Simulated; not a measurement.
Consider the formal exchange of groups at a C–In bond: `C[Si](C)(C)[CH2][In]([Cl])[Cl]` + `[F][GaH][F]` → `C[Si](C)(C)[CH2][Ga]([F])[F]` + `[Cl][InH][Cl]`.

Isolated molecules relaxed with PBE0-D4/def2-TZVP; ΔE leaves out vibrations. CBS: MP2 limit from def2 TZ/QZ plus the TZ coupled-cluster correction, frozen cores. DFT in def2-TZVPP. Elements past krypton have def2 core potentials. For Ga, In outer-core shells are correlated without core-valence functions, which leaves a few kJ/mol of doubt a bond. Scalar relativity is left out up to krypton. Each species was taken in one conformer, which may not be the lowest.

`C[Si](C)(C)[CH2][In]([Cl])[Cl]`:

Z-matrix (Å, degrees):
```
C
Si 1 1.872
H 1 1.094 2 110.8
H 1 1.093 2 111.3 3 -120.0
H 1 1.093 2 111.1 3 119.8
C 2 1.877 1 109.8 3 61.9
C 2 1.869 1 110.8 3 -59.6
C 2 1.884 1 109.3 3 -179.3
H 6 1.094 2 111.7 1 65.6
H 6 1.096 2 111.9 1 -173.1
H 6 1.093 2 110.9 1 -54.3
H 7 1.093 2 110.8 1 61.9
H 7 1.093 2 111.1 1 -57.8
H 7 1.094 2 111.5 1 -178.1
In 8 2.123 2 110.6 1 -164.1
H 8 1.093 2 111.3 1 76.6
H 8 1.093 2 112.5 1 -45.5
Cl 15 2.325 8 125.4 2 116.5
Cl 15 2.330 8 123.5 2 -59.7
```

`[F][GaH][F]`:

Cartesian coordinates in Å:
```
F 0.688 1.179 -0.987
Ga -0.015 -0.096 -0.034
F -0.432 0.443 1.567
H -0.241 -1.527 -0.545
```

`C[Si](C)(C)[CH2][Ga]([F])[F]`:

Cartesian coordinates in Å:
```
C 0.871 -0.245 1.594
Si 0.234 0.417 -0.041
C 1.520 1.524 -0.828
C -1.369 1.341 0.223
C -0.106 -1.047 -1.186
Ga -1.160 -2.392 -0.294
F -0.626 -4.000 0.135
F -2.791 -2.121 0.287
H 1.158 0.573 2.259
H 1.748 -0.883 1.456
H 0.111 -0.831 2.123
H 1.727 2.391 -0.194
H 2.461 0.991 -0.982
H 1.180 1.894 -1.799
H -1.742 1.759 -0.716
H -2.146 0.684 0.625
H -1.232 2.168 0.924
H 0.822 -1.517 -1.520
H -0.660 -0.706 -2.066
```

`[Cl][InH][Cl]`:

Z-matrix (Å, degrees):
```
In
Cl 1 2.312
Cl 1 2.312 2 111.9
H 1 1.694 2 124.1 3 -180.0
```

**Question.** Is it downhill or uphill in electronic energy at CCSD(T)/CBS, and by how much? (Best estimate.)

**Answer.** Computed: Downhill: ΔE = -4.6 kJ/mol.

**Question.** What do these levels give: LDA (SPW92), revPBE-D4, BLYP-D4, PBE0-D4, r2SCAN0-D4, BHLYP-D4, ωB97X-V, PBE0, r2SCAN0, RPA@PBE/def2-TZVPP, MP2/def2-TZVPP, HF/def2-QZVPP? (Best estimate.)

**Answer.** The calculation gave: LDA (SPW92) -13.6, revPBE-D4 -9.8, BLYP-D4 -8.4, PBE0-D4 -11.2, r2SCAN0-D4 -11.9, BHLYP-D4 -11.0, ωB97X-V -10.5, PBE0 -13.7, r2SCAN0 -13.4, RPA@PBE/def2-TZVPP -4.3, MP2/def2-TZVPP 1.3, HF/def2-QZVPP -14.1 kJ/mol.

Largest T1 diagnostic among the species: 0.015.

In def2-TZVPP, CCSD(T) changes the Hartree–Fock value by +11.0 kJ/mol (the triples alone add +2.4 kJ/mol) and MP2 changes it by +17.3 kJ/mol. The D4 term adds +3.5 kJ/mol with B3LYP and +2.5 kJ/mol with PBE0; it sums over pairs of atoms, weighted by their polarisabilities, and B3LYP, whose exchange is more repulsive, gets the larger term. Leaving LDA and LC-ωPBE aside and taking each functional with its dispersion term where it has one, the values, not all of them listed here, spread over 3.9 kJ/mol, from CAM-B3LYP-D4 to B2PLYP.

B3LYP here is the variant with VWN-RPA as its local correlation; programs differ in this.

Wall times of runs on species here (4 to 19 atoms): revPBE-D4/def2-TZVPP single point (4 runs), 0.55 to 3.8 s each on 2 to 4 threads, plus one NVIDIA H100 GPU for 2 of the runs; PBE-D4/def2-TZVPP single point (4 runs), 0.65 to 6 s each on 2 to 4 threads, plus one NVIDIA H100 GPU for 2 of the runs; CAM-B3LYP-D4/def2-TZVPP single point (4 runs), 0.8 to 8 s each on 2 to 4 threads, plus one NVIDIA H100 GPU for 2 of the runs; LC-wPBE/def2-TZVPP single point (3 runs), 0.65 to 6.5 s each on 4 threads, plus one NVIDIA H100 GPU for 2 of the runs; PBE0-D4/def2-TZVP vibrational analysis (2 runs), 9 to 38 s each on 2 to 4 threads; CCSD(T)/def2-QZVPP single point, 33 s on 4 threads. They ran on AMD EPYC 7R13 or Arm Neoverse V2 (where recorded). Some hosts and some GPUs were shared, and the program was a development build.
